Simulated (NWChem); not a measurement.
CC1OCO1 (C3H6O2), optimised at PBE0/def2-SVP with NWChem:

| Property | Value |
|---|---|
| highest occupied level (eV) | -7.08 |
| orbital gap (eV) | 9.09 |
| dipole (D) | 0.35 |
| highest harmonic frequency (cm⁻¹) | 3183 |
| zero-point energy (kcal/mol) | 57.5 |

All stand in one matching conformer (torsions within 35°), which need not be the lowest.

Task: One H atom is replaced by F, giving CC1(F)OCO1 (C3H5FO2), optimised at the same level. How do these values move?

Result: 
```tsv
quantity	new value	change
highest occupied level (eV)	-8.23	-1.15
orbital gap (eV)	10.18	+1.09
dipole (D)	1.73	+1.38
highest harmonic frequency (cm⁻¹)	3205	+22
zero-point energy (kcal/mol)	52.8	-4.7
```
